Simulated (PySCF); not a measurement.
C2H9NSi2. Atoms are numbered in the order given.

```xyz
14

Si     2.1259     0.0362     0.0000
N      0.3881     0.0641     0.0000
C     -0.4816    -0.1270     1.1821
Si    -1.9678     0.0694     0.0000
C     -0.4816    -0.1270    -1.1821
H      2.7328    -1.3377     0.0000
H      2.6028     0.7379    -1.2279
H      2.6028     0.7379     1.2279
H     -0.3287     0.6309     1.9694
H     -0.3984    -1.1281     1.6517
H     -2.5944     1.4221     0.0000
H     -3.0402    -0.9685     0.0000
H     -0.3287     0.6309    -1.9694
H     -0.3984    -1.1281    -1.6517
```
Charge 0, spin multiplicity 1.

Coordinates come from a B3LYP-D3(BJ)/def2-SVP optimisation. This is a generated structure with no PubChem entry under its InChIKey; it may be hypothetical.

Computed with PBE0/def2-TZVP in PySCF.

ESP charges are fitted to the potential on shells at 1.4 to 2.0 van der Waals radii. Atomic charges (e):

```json
[
 {"atom": "Si1", "IAO": "0.74", "ESP fit": "0.16", "Mulliken": "___", "Löwdin": "0.18", "meta-Löwdin": "0.59"},
 {"atom": "N2", "IAO": "-0.53", "ESP fit": "0.02", "Mulliken": "-0.17", "Löwdin": "-0.03", "meta-Löwdin": "-0.44"},
 {"atom": "C3", "IAO": "-0.43", "ESP fit": "-0.35", "Mulliken": "-0.29", "Löwdin": "-0.39", "meta-Löwdin": "-0.34"},
 {"atom": "Si4", "IAO": "0.77", "ESP fit": "0.33", "Mulliken": "___", "Löwdin": "0.32", "meta-Löwdin": "0.62"},
 {"atom": "C5", "IAO": "-0.43", "ESP fit": "-0.35", "Mulliken": "-0.29", "Löwdin": "-0.39", "meta-Löwdin": "-0.34"},
 {"atom": "H6", "IAO": "-0.16", "ESP fit": "-0.06", "Mulliken": "___", "Löwdin": "-0.05", "meta-Löwdin": "-0.13"},
 {"atom": "H7", "IAO": "-0.13", "ESP fit": "-0.05", "Mulliken": "___", "Löwdin": "-0.04", "meta-Löwdin": "-0.10"},
 {"atom": "H8", "IAO": "-0.13", "ESP fit": "-0.05", "Mulliken": "___", "Löwdin": "-0.04", "meta-Löwdin": "-0.10"},
 {"atom": "H9", "IAO": "0.14", "ESP fit": "0.12", "Mulliken": "0.13", "Löwdin": "0.12", "meta-Löwdin": "0.12"},
 {"atom": "H10", "IAO": "0.13", "ESP fit": "0.13", "Mulliken": "0.11", "Löwdin": "0.12", "meta-Löwdin": "0.10"},
 {"atom": "H11", "IAO": "-0.12", "ESP fit": "-0.07", "Mulliken": "-0.02", "Löwdin": "-0.03", "meta-Löwdin": "-0.09"},
 {"atom": "H12", "IAO": "-0.12", "ESP fit": "-0.07", "Mulliken": "-0.02", "Löwdin": "-0.04", "meta-Löwdin": "-0.09"},
 {"atom": "H13", "IAO": "0.14", "ESP fit": "0.12", "Mulliken": "0.13", "Löwdin": "0.12", "meta-Löwdin": "0.12"},
 {"atom": "H14", "IAO": "0.13", "ESP fit": "0.13", "Mulliken": "0.11", "Löwdin": "0.12", "meta-Löwdin": "0.10"}
]
```

Question: Some entries are withheld; supply them. (Estimate from the structure and the level; the computed values follow.)

Answer: 
- Si1, Mulliken: 0.19
- Si4, Mulliken: 0.24
- H6, Mulliken: -0.05
- H7, Mulliken: -0.03
- H8, Mulliken: -0.03

Computed Mayer and Wiberg (Löwdin basis) orders of the bonds:
```
bond     Mayer  Wiberg
-------  -----  ------
Si1–N2    1.17    1.36
N2–C3     0.95    1.26
C3–Si4    0.98    1.09
N2–C5     0.95    1.26
Si4–C5    0.98    1.09
Si1–H6    0.93    0.96
Si1–H7    0.95    0.95
Si1–H8    0.95    0.95
C3–H9     0.95    0.89
C3–H10    0.93    0.89
Si4–H11   0.95    0.93
Si4–H12   0.95    0.94
C5–H13    0.95    0.89
C5–H14    0.93    0.89
```
